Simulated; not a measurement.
Values are calculated unless marked as measured or tabulated.
Problem. All-electron atom: Es2+ in [Rn] 5f9 6d2 (not the ground configuration). Code: a radial shooting solver on a logarithmic mesh with Libxc functionals. Model: scalar-relativistic Kohn-Sham, PBEsol, spin-polarised, spherical densities, point nucleus; open shells are filled with parallel spins first (spin-orbit coupling, left out, can overturn this in heavy ions). Some entries of the table are withheld. Estimate them.

| orbital | occ. | eigenvalue (hartree) | <r^2> (bohr^2) |
|---|---|---|---|
| 1s down | 1 | -5121.282 | 0.0002104 |
| 1s up | 1 | -5121.282 | 0.0002104 |
| 2s up | 1 | -986.2332 | 0.003114 |
| 2s down | 1 | -986.2307 | 0.003114 |
| 2p up | 3 | -794.6463 | 0.002918 |
| 2p down | 3 | -794.6439 | 0.002918 |
| 3s up | 1 | -255.3973 | 0.02000 |
| 3s down | 1 | -255.3703 | 0.02000 |
| 3p up | 3 | -203.1814 | 0.02220 |
| 3p down | 3 | -203.1527 | 0.02220 |
| 3d up | 5 | -163.3265 | 0.01861 |
| 3d down | 5 | -163.3030 | 0.01861 |
| 4s up | 1 | -68.43630 | 0.09087 |
| 4s down | 1 | -68.41733 | 0.09087 |
| 4p up | 3 | -51.45517 | 0.1086 |
| 4p down | 3 | -51.43868 | 0.1086 |
| 4d up | 5 | -36.28224 | 0.1175 |
| 4d down | 5 | -36.26372 | 0.1175 |
| 4f up | 7 | -20.84077 | 0.1117 |
| 4f down | 7 | -20.81328 | 0.1116 |
| 5s up | 1 | -16.41404 | 0.3722 |
| 5s down | 1 | -16.33008 | 0.3710 |
| 5p up | 3 | -10.98904 | 0.4804 |
| 5p down | 3 | -10.88437 | 0.4787 |
| 5d up | 5 | -5.81110 | 0.6462 |
| 5d down | 5 | -5.69147 | 0.6443 |
| 6s up | 1 | -3.00332 | 1.742 |
| 6s down | 1 | -2.88851 | 1.754 |
| 6p up | 3 | -1.68910 | 2.729 |
| 6p down | 3 | -1.58905 | 2.761 |
| 5f up | 7 | -1.07520 | 1.363 |
| 5f down | 2 | -0.95212 | 1.390 |
| 6d up | 2 | (1) | (2) |
| 6d down | 0 | (3) | (4) |

Solution. 
(1) 6d up eigenvalue (hartree): -0.61704
(2) 6d up <r^2> (bohr^2): 6.472
(3) 6d down eigenvalue (hartree): -0.53822
(4) 6d down <r^2> (bohr^2): 6.855

Cost: the calculation behind this took 0.37 s of wall time on one thread (processor not recorded).
